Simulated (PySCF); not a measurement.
Ti(C5H4Me)F3, C6H7F3Ti (singlet state).
Structure used (PBE0-D3(BJ)/def2-SVP), in Å, numbered top down from 1:
```xyz
17
C6H7F3Ti angstrom
Ti    -0.3531   -0.2967   -1.4286
C      0.3969    0.4294    0.6799
C      1.3462    1.5797    0.7410
C     -1.0209    0.5000    0.6855
C     -1.5389   -0.8085    0.5490
C     -0.4438   -1.7036    0.4732
C      0.7439   -0.9439    0.5576
H      2.2551    1.3728    0.1584
H      1.6513    1.7789    1.7811
H      0.8859    2.4958    0.3452
H     -1.6036    1.4201    0.7072
H     -2.5905   -1.0786    0.4596
H     -0.5094   -2.7783    0.3080
H      1.7583   -1.3298    0.4637
F      1.2597   -0.3213   -2.1201
F     -1.0239    1.2171   -2.0057
F     -1.2417   -1.5336   -2.2945
```

NICS = −σ at a ghost point: NICS(0) at the centroid of the ring atoms, NICS(1) 1 Å to either side along the normal of their mean plane, zz for the tensor component along that normal. Level: GIAO B3LYP/pcSseg-1 (pcSseg-2 on Ti) (PySCF, non-relativistic, gas phase) on the PBE0-D3(BJ)/def2-SVP geometry, one conformer.

Ring bond lengths (Å): C2–C4 1.420, C4–C5 1.414, C5–C6 1.416, C6–C7 1.412, C7–C2 1.422.

Q: What do the NICS probes read (ppm)?

A: 
| ring | type | NICS(0) | NICS(1), two faces | NICS(1)zz, two faces | rms pucker (Å) | centre to ring atoms, mean (Å) |
| --- | --- | --- | --- | --- | --- | --- |
| C2–C4–C5–C6–C7 | 5-membered carbocycle | -17.8 | -10.9 / -28.7 | -25.7 / -7.2 | 0.00 | 1.21 |

Q: What do they say, and how far can they be read as aromaticity?

A: 
- C2–C4–C5–C6–C7: mean NICS(1)zz -16.4 ppm, shielded. C2, C4, C5, C6, C7 have four or more neighbours; no verdict on aromaticity is drawn. The two faces differ by 18.5 ppm, so no symmetry operation interchanges them.

Q: What is the mean of the two in-plane components of NICS at the second NICS(1) probe listed for ring C2–C4–C5–C6–C7, 1 Å off the ring?

A: The isotropic value is a third of the trace: (3 × -28.7 − (-7.2))/2 = -39.4 ppm.

Q: List the ring angles.

A: 
- C2–C4–C5–C6–C7: C2 107.0°, C4 108.6°, C5 107.9°, C6 107.9°, C7 108.6°; sum 540.0° against 540° for a flat convex ring.

Q: What are the shieldings of the ring atoms and their hydrogens in the same run (means over atoms taken as equivalent)?

A: 
| atoms | environment | σ isotropic (ppm) | principal values of the symmetric part, first atom (ppm) |
| --- | --- | --- | --- |
| C2 | carbon bonded to 3 C and Ti | 44.4 | -11.9, -0.5, 145.6 |
| C4 (×2) | carbon bonded to 2 C, Ti and H | 52.0 | -16.0, 27.6, 143.6 |
| C5 (×2) | carbon bonded to 2 C, Ti and H | 56.4 | -8.2, 29.9, 150.9 |
| H11 (×2) | hydrogen on carbon | 25.05 | 22.6, 25.8, 26.7 |
| H12 (×2) | hydrogen on carbon | 25.07 | 22.4, 25.7, 27.3 |

Q: How do the values depend on the level or the medium?

A: 
| level | NICS(0), C2–C4–C5–C6–C7 | mean NICS(1)zz, C2–C4–C5–C6–C7 |
| --- | --- | --- |
| B3LYP/pcSseg-1 (pcSseg-2 on Ti), gas | -17.8 | -16.4 |
| PBE/pcSseg-1 (pcSseg-2 on Ti), gas | -16.5 | -13.2 |
| PBE0/pcSseg-1 (pcSseg-2 on Ti), gas | -17.9 | -17.7 |

The geometry is the same throughout.

Wall time of the runs with 17 atoms in the input: B3LYP/pcSseg-1 Ti:pcSseg-2 NMR shielding, 30 s; PBE0/pcSseg-1 Ti:pcSseg-2 NMR shielding, 45 s; PBE/pcSseg-1 Ti:pcSseg-2 NMR shielding, 45 s. They ran on 2 threads of AMD EPYC 7R43. The times give a sense of scale, and aren't a controlled comparison. The machines were shared with other jobs.
